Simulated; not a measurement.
Kohn–Sham single points on CH$_{3}$BClFO (`OBC(F)Cl`).

```yaml
crystal:
  periodic: [false, false, false]
  atoms:
    - {symbol: O, position_ang: [-0.920467, 0.206011, 1.428410]}
    - {symbol: B, position_ang: [0.256749, 0.193466, 0.789064]}
    - {symbol: C, position_ang: [0.315473, -0.283739, -0.725278]}
    - {symbol: F, position_ang: [-0.879706, -0.834317, -1.125516]}
    - {symbol: Cl, position_ang: [0.613824, 1.204212, -1.667217]}
    - {symbol: H, position_ang: [-1.645531, -0.117720, 0.879977]}
    - {symbol: H, position_ang: [1.240987, 0.555630, 1.356953]}
    - {symbol: H, position_ang: [1.110773, -0.980643, -0.992191]}
basis:
  gaussian: {orbitals: def2-TZVPP}
hamiltonian: {xc: {name: r2SCANh}, dispersion: d4}
output: {orbitals: {seedname: orbitals}}
```

```sh
$ dft run in.yaml --threads 2 --pin off --events-out ev --progress --plain --max-ram 4352MiB
```

Shortened log:

```
Functional definition: r2SCANh
1127 factors; their error is unknown
mean field evaluation 1: about -19043.4559 eV, gradient 5.4e1 eV
mean field evaluation 2: about -19035.5562 eV, gradient 8.4e1 eV
mean field evaluation 4: about -19048.5867 eV, gradient 4.7e0 eV
mean field evaluation 8: about -19048.6371 eV, gradient 2.8e-1 eV
mean field evaluation 16: about -19048.6382 eV, gradient 6.0e-4 eV
mean field -19048.63821859 eV, -700.0245429024 hartree, gradient 5.5e-5 eV, S^2 0.000000; 0 other end points of the search recorded, 0 dependent functions left out
reference -19048.63822815 eV, -700.0245432538 hartree; 24, 24 occupied and 184, 184 virtual orbitals, 1127 factors
Total energy: -19048.67589842 eV, -700.0259276108 hartree
```

Hardware: 2 threads of an Arm Neoverse V1 on a shared host. Wall time 6.5 s, peak host memory 0.45 GiB.

The same input with `hamiltonian: {xc: {name: r2SCAN0}, dispersion: d4}` (abridged; 6 s):

```
Functional definition: r2SCAN0
mean field evaluation 16: about -19048.0922 eV, gradient 1.1e-4 eV
mean field -19048.09222330 eV, -700.0044779458 hartree, gradient 1.8e-5 eV, S^2 0.000000
Total energy: -19048.13385142 eV, -700.0060077509 hartree
```

Changing it to `hamiltonian: {xc: {name: B2PLYP}}` (abridged; 6.5 s):

```
Functional definition: B2PLYP
mean field evaluation 16: about -19036.8414 eV, gradient 1.5e-4 eV
mean field -19036.84138238 eV, -699.5910171681 hartree, gradient 5.3e-6 eV, S^2 0.000000
9 core orbitals not correlated: weight in the atoms' cores, before any rotation towards them, 1.000 or more for the frozen orbitals, at most 0.000 for the correlated occupied ones
second order -30.80712432 eV of doubles, -0.00000000 eV of singles
Total energy: -19045.15945754 eV, -699.8967007920 hartree
```

Changing it to `hamiltonian: {xc: {name: LC-wPBE}}` (abridged; 3.1 s):

```
Functional definition: LC-wPBE
mean field evaluation 16: about -19045.7086 eV, gradient 8.5e-5 eV
mean field -19045.70856002 eV, -699.9168799359 hartree, gradient 3.2e-5 eV, S^2 0.000000
Total energy: -19045.70856003 eV, -699.9168799361 hartree
```

With the line `hamiltonian: {xc: {name: B97M-V}}` (abridged; 12 s):

```
Functional definition: B97M-V
mean field evaluation 16: about -19048.4597 eV, gradient 1.4e-3 eV
mean field -19048.45973644 eV, -700.0179838044 hartree, gradient 5.0e-5 eV, S^2 0.000000
Total energy: -19048.45978954 eV, -700.0179857560 hartree
```

With the line `hamiltonian: {xc: {name: PBE-QIDH}}` (abridged; 6.5 s):

```
Functional definition: PBE-QIDH
mean field evaluation 16: about -19029.2170 eV, gradient 2.2e-4 eV
mean field -19029.21695928 eV, -699.3108247871 hartree, gradient 9.7e-6 eV, S^2 0.000000
9 core orbitals not correlated: weight in the atoms' cores, before any rotation towards them, 1.000 or more for the frozen orbitals, at most 0.000 for the correlated occupied ones
second order -28.67322287 eV of doubles, -0.00000000 eV of singles
Total energy: -19038.77471116 eV, -699.6620656903 hartree
```
